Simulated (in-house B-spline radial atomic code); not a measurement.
Radial electron density of the tellurium ion Te⁺, [Kr] 4d10 5s2 5p3. Computed with a radial B-spline atomic code at the basis-set limit: Dirac-Kohn-Sham BHandHLYP, spherical fractional occupations, Fermi nucleus of rms radius 4.7423 fm.

Caution: exact exchange at fractional occupations of open shells leaves self-interaction of up to several eV.

Columns: r (bohr), 4πr²n(r) (electrons per bohr), bar.

```
 0.00112    2.228 #
 0.00139    3.232 ##
 0.00172    4.632 ##
 0.00213    6.593 ###
 0.00264    9.301 #####
 0.00327    12.94 #######
 0.00405    17.73 #########
 0.00501    23.79 ############
 0.00621    31.25 ################
 0.00769    39.83 ####################
 0.00953    49.01 #########################
  0.0118    57.71 #############################
  0.0146    64.53 #################################
  0.0181    68.09 ###################################
  0.0224    67.57 ##################################
  0.0278     63.8 #################################
  0.0344    59.88 ###############################
  0.0426    59.98 ###############################
  0.0528    66.85 ##################################
  0.0654    78.19 ########################################
   0.081    86.27 ############################################
     0.1    83.65 ###########################################
   0.124    71.42 ####################################
   0.154    61.52 ###############################
   0.191    64.22 #################################
   0.236    71.94 #####################################
   0.292    67.28 ##################################
   0.362    46.48 ########################
   0.449    27.11 ##############
   0.556    23.08 ############
   0.688     26.5 ##############
   0.852    24.24 ############
    1.06    15.76 ########
    1.31    8.487 ####
    1.62    4.877 ##
    2.01    3.355 ##
    2.48    2.255 #
    3.08     1.19 #
    3.81   0.4692 
    4.72   0.1284 
    5.85  0.02243 
    7.24   0.0023 
    8.97 0.0001203
```

On this grid the curve has 4 maxima, near 0.0181, 0.081, 0.236, 0.688 bohr.

The 5p1/2 radial function P(r) = rR(r), positive near the nucleus, with its small component Q(r) (sign convention: Q ≈ (P' + κP/r)/2c):

| r (bohr) | P | Q |
| --- | --- | --- |
| 0.000905 | 0.0007854 | 0.002773 |
| 0.00139 | 0.001342 | 0.004053 |
| 0.00213 | 0.002368 | 0.005857 |
| 0.00327 | 0.004335 | 0.008356 |
| 0.00501 | 0.008127 | 0.01164 |
| 0.00769 | 0.01548 | 0.01568 |
| 0.0118 | 0.02922 | 0.01998 |
| 0.0181 | 0.05312 | 0.02327 |
| 0.0278 | 0.08927 | 0.02324 |
| 0.0426 | 0.1288 | 0.01717 |
| 0.0654 | 0.1383 | 0.004442 |
| 0.1 | 0.06155 | -0.009121 |
| 0.154 | -0.112 | -0.01258 |
| 0.236 | -0.2095 | -0.002005 |
| 0.362 | -0.002563 | 0.008188 |
| 0.556 | 0.3122 | 0.004476 |
| 0.852 | 0.1629 | -0.003788 |
| 1.31 | -0.4032 | -0.004665 |
| 2.01 | -0.718 | -0.001462 |
| 3.08 | -0.5225 | 0.0003588 |
| 4.72 | -0.1813 | 0.0003476 |
| 7.24 | -0.02348 | 6.188e-05 |

Time and hardware: the calculation behind this took 3.3 s of wall time on one thread (processor not recorded).
